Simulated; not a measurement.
A relaxation, step by step

CH₄O₂Zn, closed shell, PBE0-D4/def2-TZVP. Settings:

```yaml
hamiltonian: {xc: pbe0, dispersion: d4}
relax: {f_tol: 0.005, max_steps: 200}
```

Start, a step off a saddle point along its unstable mode:

Zn1  (-0.101, 0.075, 0.979)
O2  (0.597, -0.442, -1.149)
C3  (-0.270, 0.330, -1.465)
H4  (-1.047, 0.973, 0.511)
O5  (0.863, -0.886, 2.265)
H6  (-1.373, 0.054, -1.549)
H7  (-0.137, 1.461, -1.516)
H8  (1.468, -1.565, 1.926)
(Å)

| step | energy less the last (meV) | largest force component (eV/Å) |
| --- | --- | --- |
| 1 | 889.6 | 2.887 |
| 2 | 850.0 | 3.866 |
| 3 | 469.8 | 1.305 |
| 4 | 273.4 | 0.759 |
| 5 | 227.7 | 0.379 |
| 6 | 196.8 | 0.483 |
| 7 | 168.3 | 0.332 |
| 8 | 166.0 | 1.132 |
| 9 | 110.6 | 0.173 |
| 10 | 93.8 | 0.134 |
| 11 | 70.6 | 0.157 |
| 12 | 69.8 | 0.887 |
| 13 | 25.3 | 0.258 |
| 14 | 12.1 | 0.056 |
| 15 | 8.5 | 0.200 |
| 16 | 2.5 | 0.046 |
| 17 (rejected trial) | 8.4 | 0.325 |
| 18 (rejected trial) | 6.4 | 0.368 |
| 19 | 1.5 | 0.047 |
| 20 (rejected trial) | 1.9 | 0.212 |
| 21 | 0.6 | 0.027 |
| 22 | 0.2 | 0.058 |
| 23 | 0.1 | 0.053 |
| 24 | 0.0 | 0.005 |
| 25 | 0.0 | 0.007 |
| 26 (rejected trial) | 0.3 | 0.073 |
| 27 | 0.0 | 0.000 |

Step 9, positions (Å) and forces (eV/Å):

```
atom       x       y       z      Fx      Fy      Fz
 Zn1  -0.264   0.051   1.651  -0.103   0.068  -0.055
  O2   0.386  -0.186  -0.858  -0.071   0.173  -0.152
  C3  -0.217   0.352  -1.749   0.099  -0.009   0.101
  H4  -1.391   1.031   1.346   0.006  -0.021   0.025
  O5   0.980  -1.033   2.315   0.049  -0.054   0.036
  H6  -1.284   0.133  -1.940   0.031   0.036  -0.009
  H7   0.266   1.102  -2.410  -0.047  -0.171   0.063
  H8   1.523  -1.449   1.644   0.035  -0.023  -0.009
```

Step 16, positions (Å) and forces (eV/Å):

```csv
atom,x,y,z,Fx,Fy,Fz
Zn1,-0.338,-0.085,1.451,0.000,0.012,-0.042
O2,0.558,-0.013,-0.802,0.005,-0.014,-0.002
C3,-0.177,0.433,-1.642,-0.007,0.020,-0.020
H4,-1.587,0.734,1.090,0.027,-0.028,0.014
O5,0.921,-1.058,2.266,0.020,-0.017,0.041
H6,-1.189,0.794,-1.388,0.004,0.005,0.007
H7,0.140,0.497,-2.698,-0.001,-0.008,0.016
H8,1.671,-1.303,1.723,-0.046,0.031,-0.015
```

Step 22, positions (Å) and forces (eV/Å):

```csv
atom,x,y,z,Fx,Fy,Fz
Zn1,-0.340,-0.105,1.443,0.001,0.002,-0.008
O2,0.528,-0.086,-0.819,-0.032,0.018,-0.058
C3,-0.178,0.440,-1.640,0.031,-0.012,0.046
H4,-1.600,0.680,1.058,0.003,-0.006,0.012
O5,0.945,-1.016,2.293,0.009,0.001,-0.024
H6,-1.148,0.887,-1.360,0.006,-0.006,-0.001
H7,0.126,0.491,-2.700,0.001,-0.006,0.014
H8,1.668,-1.291,1.726,-0.020,0.009,0.019
```

Last step (27):

```
8
angstrom
Zn -0.3436 -0.1092 1.4378
O 0.5172 -0.1125 -0.8264
C -0.1768 0.4394 -1.6393
H -1.6087 0.6698 1.0592
O 0.9495 -1.0035 2.2922
H -1.1346 0.9078 -1.3526
H 0.1260 0.4931 -2.6988
H 1.6710 -1.2849 1.7278
```

Hardware: 4 CPU threads of a Oxide Virtual Turin-like, shared host. Wall time about 50 s.
